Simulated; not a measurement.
Input:

Input:
```yaml
crystal:
  periodic: [false, false, false]
  atoms:
    - {symbol: V, position_ang: [-0.00000000, -0.00000000, -0.50250505]}
    - {symbol: F, position_ang: [0.00000000, 0.00000000, 1.28417956]}
basis:
  gaussian:
    orbitals: def2-TZVP
hamiltonian:
  xc: {name: PBE0}
magnetization: {spin_polarized: true, initial_magnetization: 4}
relax: {f_tol: 0.003, max_steps: 100}
```

Problem. Which total energy does the run end on?

Solution. -1043.57520 Eh (PBE0/def2-TZVP). The basis has 76 functions.

The spin state was set by rule; other spins were not relaxed.
